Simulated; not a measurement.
Values are calculated unless marked as measured or tabulated.
Removal energies from the livermorium ion Lv33+, [Xe] 4f14 5d10 5f(5/2: 5, 7/2: 0), by Delta-SCF beside the eigenvalue of the level emptied. Level of theory: Dirac Kohn-Sham, PBE, spin-unpolarised, spherical densities, finite nucleus; Fermi nuclear charge, rms radius of each element as measured or else 0.836 A^(1/3) + 0.57 fm (a radial shooting solver on a logarithmic mesh with Libxc functionals). Sub-shells are occupied by j as written (lower j first in brackets).

5f5/2: final configuration [Xe] 4f14 5d10 5f(5/2: 4, 7/2: 0); Delta-SCF (eV) 992.40; -eigenvalue (eV) 971.87
5d5/2: final configuration [Xe] 4f14 5d(3/2: 4, 5/2: 5) 5f(5/2: 5, 7/2: 0); Delta-SCF (eV) 1209.7; -eigenvalue (eV) 1188.4
5d3/2: final configuration [Xe] 4f14 5d(3/2: 3, 5/2: 6) 5f(5/2: 5, 7/2: 0); Delta-SCF (eV) 1254.7; -eigenvalue (eV) 1232.8
5p3/2: final configuration [Kr] 4d10 4f14 5s2 5p(1/2: 2, 3/2: 3) 5d10 5f(5/2: 5, 7/2: 0); Delta-SCF (eV) 1431.4; -eigenvalue (eV) 1409.0

Run times: 5 timed runs behind this took 0.22 s of wall time each, on one thread (processor not recorded).
